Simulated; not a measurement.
Results of a calculation; reference values are marked as such.
Task: The mean radii <r> (bohr) of the occupied orbitals of an atom or ion are listed with their occupations. Level of theory: Dirac Kohn-Sham, PBE, spin-unpolarised, spherical densities, point nucleus (a radial shooting solver on a logarithmic mesh with Libxc functionals).

orbital  occ.      <r>
1s1/2       2  0.01026
2s1/2       2  0.04220
2p1/2       2  0.03314
2p3/2       4  0.04605
3s1/2       2   0.1116
3p1/2       2   0.1037
3p3/2       4   0.1268
3d3/2       4   0.1082
3d5/2       6   0.1145
4s1/2       2   0.2399
4p1/2       2   0.2362
4p3/2       4   0.2786
4d3/2       4   0.2704
4d5/2       6   0.2818
4f5/2       6   0.2616
4f7/2       8   0.2669
5s1/2       2   0.4778
5p1/2       2   0.4882
5p3/2       4   0.5732
5d3/2       4   0.6110
5d5/2       6   0.6373
6s1/2       2   0.9990
6p1/2       2    1.081
5f5/2       6   0.7684
5f7/2       8   0.7881
6p3/2       4    1.331
7s1/2       2    2.694
6d3/2       4    1.901
6d5/2       3    2.093

Name the element and its charge. Open shells, if any, fill j = l - 1/2 first.

Result: Z = 109, meitnerium, charge 0: Mt in [Rn] 5f14 6d7 7s2. The 1s radius gives Z: for a bare nucleus <r> = (2 gamma + 1)/(2Z) with gamma = sqrt(1 - (Z/c)^2), 0.01015 bohr for Z = 109, and screening makes it slightly larger (0.01026 here). The occupations add up to 109, and the charge is Z minus that.

The run behind this needed 0.25 s (wall time) on one thread (processor not recorded).
